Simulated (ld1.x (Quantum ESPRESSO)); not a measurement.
## Er PAW: all-electron and pseudo phase curves

| Quantity | Value |
| --- | --- |
| Element | erbium (Er) |
| Generator | ld1.x (Quantum ESPRESSO) 7.5 |
| Type | PAW |
| Functional | PBE |
| Relativity | scalar-relativistic |
| Frozen core | [Kr] 4d10 |
| Valence charge | 22 |
| Reference configuration | 4f11 5s2 5p6 5d0 6s0 6p0 (charge +3) |
| Partial waves | 5s (bound): rcut 1.95, rcutus 2.25 bohr; 6s (bound, empty): rcut 1.95, rcutus 2.25 bohr; 5p (bound): rcut 1.90, rcutus 2.25 bohr; 6p (bound, empty): rcut 1.90, rcutus 2.25 bohr; 5d (bound, empty): rcut 2.30, rcutus 3.20 bohr; 5d channel at 2.2 Ry: rcut 2.30, rcutus 3.20 bohr; 4f (bound): rcut 0.90, rcutus 1.00 bohr; 4f channel at 0.4 Ry: rcut 0.90, rcutus 1.00 bohr |
| Local potential | all-electron potential smoothed inside 1.85 bohr (lloc = -1) |
| Core correction | Bessel-smoothed model core, default radius (core density twice the valence density) |
| Augmentation charge | BESSEL, radius 0.80 bohr |

The phase is arctan(r·u′/u) with u = r·R(r), unwrapped; energies in Ry, scanned from -8 to 5 Ry. A pole is an energy at which the radial function vanishes at the test radius. The pseudo phase is shifted by a multiple of π to meet the all-electron one at the reference energy, and phase errors are pseudo minus all-electron; the curves can meet again beyond the range given. Levels narrower than the energy grid can be missing from the lists of poles. n/a: not evaluated, since a narrow level or a reset projector energy made the automatic matching unsafe.

Question: For each channel, where are the poles, and over which energies does the pseudopotential scatter like the atom?

Answer:

```tsv
channel	radius (bohr)	reference energy (Ry)	poles, all-electron	poles, pseudo	unbroken range about the reference energy with phases within 0.05 rad	phase error 1 Ry above the reference energy (rad)
s	3.49	-1.74	-0.89, 4.22	-0.89, 4.30	n/a	n/a
p	3.49	-1.30	-4.04, 0.09	-4.04, 0.09	below 2.2	+0.000
d	3.49	-1.84	-1.64, 1.89	-1.65, 1.89	below -0.4	-0.010
f	3.49	-2.60	0.65, 4.61	0.65, 4.63	the whole range	+0.000
```

The ghost test of this file was not conclusive. Its overlap operator is not positive definite in a basis up to 400 Ry (lowest eigenvalue p -0.06), so the file is unfit for use: the generalised eigenproblem breaks down once the basis is large enough, and its test numbers describe a broken file.

Phases in the s channel:

```json
{"E (Ry)": "-8.00", "all-electron": "1.453", "pseudo": "1.453"}
{"E (Ry)": "-7.52", "all-electron": "1.448", "pseudo": "1.448"}
{"E (Ry)": "-7.04", "all-electron": "1.442", "pseudo": "1.442"}
{"E (Ry)": "-6.56", "all-electron": "1.434", "pseudo": "1.434"}
{"E (Ry)": "-6.08", "all-electron": "1.413", "pseudo": "1.413"}
{"E (Ry)": "-5.60", "all-electron": "-1.722", "pseudo": "-1.722"}
{"E (Ry)": "-5.12", "all-electron": "-1.735", "pseudo": "-1.735"}
{"E (Ry)": "-4.64", "all-electron": "-1.751", "pseudo": "-1.751"}
{"E (Ry)": "-4.16", "all-electron": "-1.772", "pseudo": "-1.772"}
{"E (Ry)": "-3.68", "all-electron": "-1.803", "pseudo": "-1.803"}
{"E (Ry)": "-3.20", "all-electron": "-1.854", "pseudo": "-1.854"}
{"E (Ry)": "-2.72", "all-electron": "-1.960", "pseudo": "-1.960"}
{"E (Ry)": "-2.24", "all-electron": "-2.338", "pseudo": "-2.338"}
{"E (Ry)": "-1.76", "all-electron": "-4.088", "pseudo": "-4.088"}
{"E (Ry)": "-1.28", "all-electron": "-4.595", "pseudo": "-4.595"}
{"E (Ry)": "-0.80", "all-electron": "-4.732", "pseudo": "-4.732"}
{"E (Ry)": "-0.32", "all-electron": "-4.815", "pseudo": "-4.814"}
{"E (Ry)": "0.16", "all-electron": "-4.899", "pseudo": "-4.898"}
{"E (Ry)": "0.64", "all-electron": "-5.037", "pseudo": "-5.034"}
{"E (Ry)": "1.12", "all-electron": "-5.454", "pseudo": "-5.434"}
{"E (Ry)": "1.60", "all-electron": "-6.968", "pseudo": "-6.924"}
{"E (Ry)": "2.08", "all-electron": "-7.539", "pseudo": "-7.527"}
{"E (Ry)": "2.56", "all-electron": "-7.692", "pseudo": "-7.686"}
{"E (Ry)": "3.04", "all-electron": "-7.764", "pseudo": "-7.759"}
{"E (Ry)": "3.52", "all-electron": "-7.808", "pseudo": "-7.804"}
{"E (Ry)": "4.00", "all-electron": "-7.841", "pseudo": "-7.837"}
{"E (Ry)": "4.48", "all-electron": "-7.869", "pseudo": "-7.863"}
{"E (Ry)": "4.96", "all-electron": "-7.895", "pseudo": "-7.888"}
```

Run time: the run behind this needed 2.7 s of wall time on one thread (processor not recorded).
